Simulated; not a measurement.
Hs4+, configuration [Rn] 5f14 6d4 (the NIST ground configuration). All-electron calculation, scalar-relativistic Kohn-Sham, PBE, spin-polarised, spherical densities, point nucleus; open shells are filled with parallel spins first (spin-orbit coupling, left out, can overturn this in heavy ions). Program: a radial shooting solver on a logarithmic mesh with Libxc functionals.

Local quantities along the radius. ELF = 1/(1 + alpha^2) is the electron localisation function; alpha = (tau - tau_W)/tau_unif compares the Pauli kinetic energy density with that of the uniform gas (summed over spins). tau is taken from the large components.

```
   r/bohr * ELF (the largest magnitude, 1, reaches the edge; | marks zero)
0.0004635 |                                                      *
0.0006232 |                                                      *
0.0008446 |                                                      *
 0.001136 |                                                      *
 0.001527 |                                                      *
 0.002069 |                                                      *
 0.002782 |                                                      *
  0.00377 |                                                      *
 0.005069 |                                                     *
 0.006815 |                                                 *
 0.009236 |                                   *
  0.01242 |                    *
   0.0167 |                   *
  0.02263 |                                *
  0.03042 |                                        *
   0.0409 |                                  *
  0.05543 |                   *
  0.07452 |                          *
    0.101 |                                     *
   0.1358 |                       *
   0.1826 |                       *
   0.2474 |                                      *
   0.3327 |                       *
   0.4473 |                     *
   0.6061 |                                  *
    0.815 |                          *
    1.096 |                          *
    1.485 |                             *
    1.996 |                     *
    2.706 |       *
    3.638 |*
    4.891 *
```

On this mesh the ELF has minima near r = 0.014, 0.055, 0.16, 0.39, 0.95 bohr, which separate the shells, and maxima near 0.030 (0.75), 0.10 (0.70), 0.25 (0.71), 0.61 (0.64), 1.5 (0.55).

Time and hardware: the run behind this took 0.45 s of wall time on one thread (processor not recorded).
